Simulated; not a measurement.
All-electron atom: Lr3+ in [Rn] 5f14 (the NIST ground configuration). Method: Dirac Kohn-Sham, BLYP, spin-unpolarised, spherical densities, point nucleus; computed with a radial shooting solver on a logarithmic mesh with Libxc functionals.

Normalised radial functions P(r) = r R(r) (large component), r in bohr:

r	6s1/2	5f7/2	7s1/2
0.002318	0.1455	0.0000	0.0558
0.002698	0.1514	0.0000	0.0581
0.003166	0.1558	0.0000	0.0598
0.003686	0.1576	0.0000	0.0605
0.004291	0.1565	0.0000	0.0601
0.005036	0.1511	0.0000	0.0580
0.005862	0.1411	0.0000	0.0542
0.00688	0.1244	0.0001	0.0477
0.008009	0.1018	0.0001	0.0391
0.009399	0.0703	0.0002	0.0270
0.01094	0.0329	0.0003	0.0126
0.01284	-0.0136	0.0006	-0.0052
0.01495	-0.0629	0.0011	-0.0242
0.01754	-0.1168	0.0019	-0.0449
0.02042	-0.1651	0.0032	-0.0634
0.02396	-0.2059	0.0055	-0.0791
0.0279	-0.2272	0.0091	-0.0872
0.03248	-0.2234	0.0149	-0.0857
0.03811	-0.1849	0.0245	-0.0709
0.04437	-0.1127	0.0387	-0.0431
0.05207	-0.0036	0.0612	-0.0012
0.06062	0.1173	0.0923	0.0452
0.07113	0.2362	0.1380	0.0908
0.08281	0.3087	0.1958	0.1185
0.09718	0.3079	0.2720	0.1179
0.1131	0.2145	0.3560	0.0816
0.1328	0.0277	0.4483	0.0096
0.1546	-0.1892	0.5259	-0.0738
0.1799	-0.3714	0.5747	-0.1431
0.2111	-0.4386	0.5715	-0.1673
0.2458	-0.3309	0.4965	-0.1237
0.2885	-0.0504	0.3300	-0.0139
0.3358	0.2850	0.0933	0.1150
0.3941	0.5605	-0.2128	0.2164
0.4588	0.6179	-0.5173	0.2289
0.5384	0.4041	-0.8000	0.1327
0.6268	-0.0063	-0.9893	-0.0358
0.7355	-0.5087	-1.0796	-0.2259
0.8562	-0.8977	-1.0642	-0.3458
1.005	-1.1054	-0.9652	-0.3544
1.17	-1.0930	-0.8232	-0.2396
1.362	-0.9260	-0.6631	-0.0310
1.598	-0.6712	-0.4985	0.2350
1.86	-0.4316	-0.3598	0.4716
2.183	-0.2338	-0.2399	0.6473
2.542	-0.1122	-0.1527	0.7131
2.983	-0.0433	-0.0875	0.6718
3.472	-0.0145	-0.0468	0.5492
4.075	-0.0036	-0.0212	0.3772
4.744	-0.0007	-0.0086	0.2243
5.567	-0.0001	-0.0028	0.1082
6.48	0.0000	-0.0008	0.0446
7.605	0.0000	-0.0002	0.0139
8.853	0.0000	0.0000	0.0036

6s1/2: eigenvalue -96.163 eV, 5 radial nodes at r = 0.0123, 0.0523, 0.135, 0.295, 0.625 bohr, <r> = 1.17 bohr, 90 % of the charge inside 1.67 bohr. 5f7/2: eigenvalue -35.774 eV, 1 radial node at r = 0.353 bohr, <r> = 1.00 bohr, 90 % of the charge inside 1.60 bohr. 7s1/2 (empty): eigenvalue -25.862 eV, 6 radial nodes at r = 0.0123, 0.0523, 0.135, 0.293, 0.609, 1.39 bohr, <r> = 2.83 bohr, 90 % of the charge inside 4.00 bohr.

Cost: the run behind this took 0.32 s on one thread (processor not recorded).
